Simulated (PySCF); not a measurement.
Isomers of C6H8N2OSi. Level of theory: TDDFT PBE0/def2-SVPD, vertical, gas phase, core orbitals frozen in the response (PySCF). Geometries: PBE0-D3(BJ)/def2-SVP; one conformer of each isolated species. Triplets are in the Tamm–Dancoff approximation.

A. `N#CC1(C#N)COCC[SiH2]1`
B. `C#Cc1c(O[SiH3])cnn1C`
C. `C#C[Si@H](OC)n1ccnc1`
D. `C#CC1=CN([SiH2]OC)C=N1`

Lowest singlet levels (six at most, fewer where fewer were computed) with oscillator strengths:

1. 189 nm (f 0.005); 179 nm (f 0.030); 173 nm (f 0.016); 172 nm (f 0.016); 169 nm (f 0.004); 166 nm (f 0.010); T1 5.96 eV
2. 239 nm (f 0.001); 225 nm (f 0.281); 215 nm (f 0.000); 211 nm (f 0.001); 208 nm (f 0.014); 207 nm (f 0.062); T1 3.69 eV
3. 243 nm (f 0.281); 236 nm (f 0.000); 227 nm (f 0.000); 222 nm (f 0.113); 215 nm (f 0.001); 202 nm (f 0.000); T1 3.50 eV
4. 245 nm (f 0.010); 241 nm (f 0.003); 210 nm (f 0.003); 205 nm (f 0.000); 201 nm (f 0.000); 199 nm (f 0.010); T1 4.17 eV

Task: Which spectrum belongs to which structure?

Result: 1 = A, 2 = D, 3 = B, 4 = C.
- A: S1 at 6.55 eV, HOMO→LUMO (63%), HOMO→LUMO+1 (13%), HOMO-1→LUMO (9%); Löwdin shares by element: HOMO oxygen 38%, carbon 18% or more, nitrogen 7% or more (atoms not listed hold the other 37%); LUMO nitrogen 27%, silicon 18%, carbon 13% or more (atoms not listed hold the other 42%); HOMO -8.47 and LUMO -0.51 eV.
- B: S1 at 5.09 eV, HOMO→LUMO (91%); Löwdin shares by element: HOMO carbon 47% or more, oxygen 15% (atoms not listed hold the other 38%); LUMO carbon 33% or more, nitrogen 30% (atoms not listed hold the other 37%); HOMO -6.41 and LUMO -0.68 eV.
- C: S1 at 5.07 eV, HOMO→LUMO (98%); Löwdin shares by element: HOMO carbon 75% or more, nitrogen 9% or more (atoms not listed hold the other 16%); LUMO carbon 54% or more, silicon 16%, oxygen 6% (atoms not listed hold the other 24%); HOMO -6.71 and LUMO -0.79 eV.
- D: S1 at 5.20 eV, HOMO→LUMO (95%); Löwdin shares by element: HOMO carbon 70% or more (atoms not listed hold the other 30%); LUMO silicon 32%, hydrogen 23% or more, carbon 10% or more (atoms not listed hold the other 35%); HOMO -6.44 and LUMO -0.36 eV.
B and C have S1 within 0.03 eV of each other; their strongest listed levels stand at 5.09 eV (f 0.281) and 6.24 eV (f 0.010).
B and D have S1 within 0.11 eV of each other; their strongest listed levels stand at 5.09 eV (f 0.281) and 5.52 eV (f 0.281).
C and D have S1 within 0.13 eV of each other; their strongest listed levels stand at 6.24 eV (f 0.010) and 5.52 eV (f 0.281).

Time and hardware: 4 timed runs behind this (TDDFT PBE0/def2-SVPD; inputs of 18 atoms) needed 4.6 to 15 min of wall time each, on one thread of Arm Neoverse N1 or Intel Xeon at 2.7 GHz. The hosts were shared, so the times are rough.
